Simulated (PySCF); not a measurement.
PySCF input (TPSS/def2-TZVPD):

```python
from pyscf import gto, scf, dft

mol = gto.M(
    atom='''
    Sn   -0.04620228   -0.01620624    0.40051657
    O     0.68891917   -1.35608434   -1.04901121
    H     1.40913635   -0.90247062   -1.49994953
    O    -0.48307532    1.45073937   -1.03879882
    H    -0.74577316    0.95554253   -1.82339883
    ''',
    basis='def2-tzvpd',
    ecp='def2-tzvp',
    charge=-1,
    spin=1,
    verbose=4,
)

mf = dft.UKS(mol, xc='tpss').density_fit(auxbasis='def2-universal-jkfit')
mf.grids.level = 3
mf.conv_tol = 1e-9
mf.max_cycle = 100
mf.max_memory = 1500
mf.kernel()
if not mf.converged:
    mf = mf.newton()
    mf.kernel(mf.make_rdm1())
for _ in range(2):
    mo, _, stable, _ = mf.stability(return_status=True)
    if stable:
        break
    mf.kernel(mf.make_rdm1(mo, mf.mo_occ))
mf.analyze()
```

End of the output:

```
Extra cycle  E= -366.028687252004  delta_E= 3.51e-11  |g|= 2.07e-05  |ddm|= 6.86e-05
converged SCF energy = -366.028687252004  <S^2> = 0.75358905  2S+1 = 2.0035858
uhf_internal: lowest eigs of H = [0.55653871 0.55972057 0.56376728]
<class 'pyscf.df.df_jk.DFUKS'> wavefunction is stable in the internal stability analysis
**** SCF Summaries ****
Total Energy =                        -366.028687252003522
Nuclear Repulsion Energy =             120.700924225628526
One-electron Energy =                 -834.689374895692708
Two-electron Energy =                  347.959763418060675
Two-electron Coulomb Energy =          384.061025886735194
DFT Exchange-Correlation Energy =      -36.101262468674527
HOMO-LUMO gap [eV] =                     1.068175322841391
**** MO energy ****
                             alpha | beta                alpha | beta
MO #1   energy= -18.6714510831631  | -18.6707752931175  occ= 1 | 1
MO #2   energy= -18.6687941377853  | -18.6675462276418  occ= 1 | 1
MO #3   energy= -4.70603880420879  | -4.70504915251973  occ= 1 | 1
MO #4   energy= -3.07871968500761  | -3.07848488428667  occ= 1 | 1
MO #5   energy= -3.07756549988284  | -3.075418247055    occ= 1 | 1
MO #6   energy= -3.07557565652183  | -3.07499080843746  occ= 1 | 1
MO #7   energy= -0.739619419059483 | -0.739044901781989 occ= 1 | 1
MO #8   energy= -0.730227747044497 | -0.726887782790593 occ= 1 | 1
MO #9   energy= -0.721321332694325 | -0.719189386959768 occ= 1 | 1
MO #10  energy= -0.719453582072543 | -0.717834220733193 occ= 1 | 1
MO #11  energy= -0.718648260858335 | -0.715276306648247 occ= 1 | 1
MO #12  energy= -0.687230284779996 | -0.684158766947231 occ= 1 | 1
MO #13  energy= -0.667485928846098 | -0.666064941592477 occ= 1 | 1
MO #14  energy= -0.244879467487404 | -0.237561189466902 occ= 1 | 1
MO #15  energy= -0.210949134937717 | -0.20907156524412  occ= 1 | 1
MO #16  energy= -0.159868207825763 | -0.15297513808429  occ= 1 | 1
MO #17  energy= -0.0876181304788061 | -0.0843178284303735 occ= 1 | 1
MO #18  energy= -0.0730583318467477 | -0.0677648870753776 occ= 1 | 1
MO #19  energy= -0.0548295479778966 | -0.051692582594399 occ= 1 | 1
MO #20  energy= -0.0428654601939301 | -0.0341831772498475 occ= 1 | 1
MO #21  energy= 0.0624053389574861 | 0.101660058362675  occ= 1 | 0
MO #22  energy= 0.118457485307648  | 0.121683156283429  occ= 0 | 0
MO #23  energy= 0.126382229810175  | 0.132219895310845  occ= 0 | 0
MO #24  energy= 0.137942871636093  | 0.144130774502877  occ= 0 | 0
MO #25  energy= 0.173177731267073  | 0.17469295546105   occ= 0 | 0
MO #26  energy= 0.177674125499754  | 0.184976088109497  occ= 0 | 0
MO #27  energy= 0.187407885059548  | 0.191091743994509  occ= 0 | 0
MO #28  energy= 0.197349014241019  | 0.200341367805787  occ= 0 | 0
MO #29  energy= 0.203109312924592  | 0.211855046549057  occ= 0 | 0
MO #30  energy= 0.20556088208841   | 0.217416788597259  occ= 0 | 0
MO #31  energy= 0.228011825047315  | 0.233337323751031  occ= 0 | 0
MO #32  energy= 0.231179353662479  | 0.235718222333557  occ= 0 | 0
MO #33  energy= 0.240754925369446  | 0.245560429827182  occ= 0 | 0
MO #34  energy= 0.247669990352932  | 0.250455215809212  occ= 0 | 0
MO #35  energy= 0.249075925937854  | 0.251026530594359  occ= 0 | 0
MO #36  energy= 0.286177303692703  | 0.290598031838823  occ= 0 | 0
MO #37  energy= 0.291852291645487  | 0.297496275945535  occ= 0 | 0
MO #38  energy= 0.29470038432437   | 0.298065911481555  occ= 0 | 0
MO #39  energy= 0.309346826672563  | 0.31390641547513   occ= 0 | 0
MO #40  energy= 0.319500713506165  | 0.323238768316501  occ= 0 | 0
MO #41  energy= 0.367558842750498  | 0.369406823746687  occ= 0 | 0
MO #42  energy= 0.385973045146159  | 0.389824059347467  occ= 0 | 0
MO #43  energy= 0.396794194744092  | 0.401170920282374  occ= 0 | 0
MO #44  energy= 0.402452105166943  | 0.405285828865732  occ= 0 | 0
MO #45  energy= 0.415715528746874  | 0.420171408281897  occ= 0 | 0
MO #46  energy= 0.436952537774306  | 0.445819612146064  occ= 0 | 0
MO #47  energy= 0.439459877668354  | 0.4509783665685    occ= 0 | 0
MO #48  energy= 0.451910634655423  | 0.457676533786354  occ= 0 | 0
MO #49  energy= 0.457628221330892  | 0.476329549783999  occ= 0 | 0
MO #50  energy= 0.477157123637637  | 0.488701523828822  occ= 0 | 0
MO #51  energy= 0.494188277960411  | 0.499227687529577  occ= 0 | 0
MO #52  energy= 0.505146051534041  | 0.515496481100131  occ= 0 | 0
MO #53  energy= 0.534722849758303  | 0.541471559679167  occ= 0 | 0
MO #54  energy= 0.560794057071728  | 0.564824079020635  occ= 0 | 0
MO #55  energy= 0.589067147071575  | 0.591356259775033  occ= 0 | 0
MO #56  energy= 0.608241470485056  | 0.611301603358812  occ= 0 | 0
MO #57  energy= 0.615916804456255  | 0.61969862874152   occ= 0 | 0
MO #58  energy= 0.635084079091554  | 0.638047970966791  occ= 0 | 0
MO #59  energy= 0.650087829531714  | 0.650664147785951  occ= 0 | 0
MO #60  energy= 0.671899519634763  | 0.676377796995119  occ= 0 | 0
MO #61  energy= 0.705299855533492  | 0.709833151565753  occ= 0 | 0
MO #62  energy= 0.723555308641175  | 0.726699585319986  occ= 0 | 0
MO #63  energy= 0.732869361229318  | 0.734982906373236  occ= 0 | 0
MO #64  energy= 0.768084461325433  | 0.776592256699953  occ= 0 | 0
MO #65  energy= 0.812166604291846  | 0.815959684193668  occ= 0 | 0
MO #66  energy= 0.839241236109235  | 0.843513363582304  occ= 0 | 0
MO #67  energy= 0.867842487233442  | 0.869931360630694  occ= 0 | 0
MO #68  energy= 0.889074317584945  | 0.90063853374865   occ= 0 | 0
MO #69  energy= 0.903566422722744  | 0.914283828142396  occ= 0 | 0
MO #70  energy= 0.91093220477692   | 0.918588146014651  occ= 0 | 0
MO #71  energy= 0.942117703833315  | 0.951082042674303  occ= 0 | 0
MO #72  energy= 0.952814681469875  | 0.96059780617376   occ= 0 | 0
MO #73  energy= 0.988639602639729  | 0.994778911107321  occ= 0 | 0
MO #74  energy= 1.04285788551336   | 1.04873526268747   occ= 0 | 0
MO #75  energy= 1.06607290138019   | 1.06762829567702   occ= 0 | 0
MO #76  energy= 1.08848342437646   | 1.09327270358211   occ= 0 | 0
MO #77  energy= 1.13408178373488   | 1.1350318248498    occ= 0 | 0
MO #78  energy= 1.14225631070885   | 1.15124161371251   occ= 0 | 0
MO #79  energy= 1.15344798646667   | 1.16012484550318   occ= 0 | 0
MO #80  energy= 1.15986120774047   | 1.16512704150123   occ= 0 | 0
MO #81  energy= 1.18809804759863   | 1.19362367347981   occ= 0 | 0
MO #82  energy= 1.20407252108171   | 1.21463393171884   occ= 0 | 0
MO #83  energy= 1.25162872857184   | 1.25636932606709   occ= 0 | 0
MO #84  energy= 1.26756573962611   | 1.27079276843497   occ= 0 | 0
MO #85  energy= 1.36051899352933   | 1.37034077283885   occ= 0 | 0
MO #86  energy= 1.393289035703     | 1.404743173861     occ= 0 | 0
MO #87  energy= 1.40732429956588   | 1.41763150944355   occ= 0 | 0
MO #88  energy= 1.43311518413925   | 1.43757120050444   occ= 0 | 0
MO #89  energy= 1.45365022636961   | 1.45565519282656   occ= 0 | 0
MO #90  energy= 1.73394930253717   | 1.73499444180902   occ= 0 | 0
MO #91  energy= 1.77244368773377   | 1.7734549162335    occ= 0 | 0
MO #92  energy= 1.81842822745212   | 1.82046975522189   occ= 0 | 0
MO #93  energy= 1.85847851068915   | 1.86011349873375   occ= 0 | 0
MO #94  energy= 1.9396305844483    | 1.94167767449548   occ= 0 | 0
MO #95  energy= 1.94791874605675   | 1.95105748753701   occ= 0 | 0
MO #96  energy= 1.96593859230119   | 1.96734471534364   occ= 0 | 0
MO #97  energy= 2.02651595999807   | 2.02846834066782   occ= 0 | 0
MO #98  energy= 2.11976866146461   | 2.12258335517218   occ= 0 | 0
MO #99  energy= 2.29124014855421   | 2.29309356267851   occ= 0 | 0
MO #100 energy= 2.30575163318605   | 2.30694438068512   occ= 0 | 0
MO #101 energy= 2.32175471750278   | 2.32368066629367   occ= 0 | 0
MO #102 energy= 2.40564702813261   | 2.40689168243597   occ= 0 | 0
MO #103 energy= 2.4168091315927    | 2.41827417691577   occ= 0 | 0
MO #104 energy= 2.52243423961374   | 2.52575520026282   occ= 0 | 0
[...]
```
